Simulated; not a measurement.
Trial structure: [SiHCl]+ (intended: bonds Si1–H2, Si1–Cl3), all coordinates scaled by 0.88.

```xyz
3

Si     0.1432    -0.0371     0.6830
H      1.0668    -0.2767    -0.2057
Cl    -1.2100     0.3138    -0.4772
```
Charge +1, spin multiplicity 2.

Problem. What does the optimisation end at, by PBE0-D3(BJ)/def2-TZVP, unrestricted as run?

Solution. After 5 energy evaluations the energy has fallen by 23.1 kcal/mol and the intended bonds are there. The end point (Cs): minimum.

Final geometry:
Bond lengths (Å): Si1–H2 1.507, Si1–Cl3 1.953; angles (°): H2–Si1–Cl3 116.3.

At the end point <S²> = 0.76. Bonds are judged by distance (1.2 times the sum of covalent radii, 1.32 for bridging hydrogen, 1.5 where pieces are held stiffly; atoms across a flat four-ring of two O, N, S or halogen bridges, and doubly bridged s-block atoms, are not joined).
